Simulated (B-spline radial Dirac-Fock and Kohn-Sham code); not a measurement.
**Total and shell-resolved photoionisation of Th³⁺**

System: the Th³⁺ ion, 1s2 2s2 2p6 3s2 3p6 3d10 4s2 4p6 4d10 4f14 5s2 5p6 5d10 5f1 6s2 6p6.

The run's input, task.json:

```json
{"items": [{
  "Z": 90,
  "q": 3,
  "cfg": [[1, 0, 2], [2, 0, 2], [2, 1, 6], [3, 0, 2], [3, 1, 6], [3, 2, 10], [4, 0, 2], [4, 1, 6], [4, 2, 10], [4, 3, 14], [5, 0, 2], [5, 1, 6], [5, 2, 10], [5, 3, 1], [6, 0, 2], [6, 1, 6]],
  "A": 232,
  "rrms": 5.7848,
  "do": ["binding", "quiet", "photo", "scan"],
  "hv": [21.22, 56.9, 178.0, 400, 512.0, 1253.6, 2000, 2750.0, 3830.0, 5414.7, 11700.0, 12000, 17000.0, 40000, 59200.0, 59318.2]
}]}
```

Run with: `python xray_run.py task.json out`

Model: Dirac-Hartree-Slater photoionisation with all multipoles and Dirac-Fock thresholds. Program: a radial atomic solver.

Computed thresholds (eV): K 109670.2, L1 20505.2, L2 19720.3, L3 16327.6, M1 5218.5, M2 4864.8, M3 4080.7, M4 3520.1, M5 3361.5, N1 1363.2, N2 1204.6, N3 1000.8, N4 746.0, N5 708.3, N6 371.9, N7 362.7, O1 325.4, O2 262.9, O3 216.8, O4 122.1, O5 115.3, O6 26.84, O7 26.35, P1 73.43, P2 53.46, P3 45.31.

```
photon energy (eV)  total (b)  K (%)  L (%)  M (%)  N (%)  O (%)  P (%)
              56.9  4.884e+06      –      –      –      –   47.6   52.4
               178     985000      –      –      –      –   83.0   17.0
               400  1.796e+06      –      –      –   69.3   27.6    3.1
               512  4.569e+06      –      –      –   89.8    9.3    0.9
            1253.6  1.703e+06      –      –      –   90.1    9.2    0.7
              2000     673100      –      –      –   88.1   11.0    0.8
              2750     333900      –      –      –   86.6   12.4    1.0
              3830     534600      –      –   70.6   25.0    4.0    0.4
            5414.7     292300      –      –   76.4   19.7    3.5    0.3
             11700      42430      –      –   75.9   19.6    4.1    0.5
             12000      39750      –      –   75.9   19.6    4.1    0.5
             17000      38580      –   58.3   31.5    8.2    1.8    0.2
             40000       6739      –   75.2   18.6    4.9    1.1    0.2
             59200       2369      –   75.4   18.4    4.9    1.1    0.2
           59318.2       2356      –   75.4   18.4    4.9    1.1    0.2
```
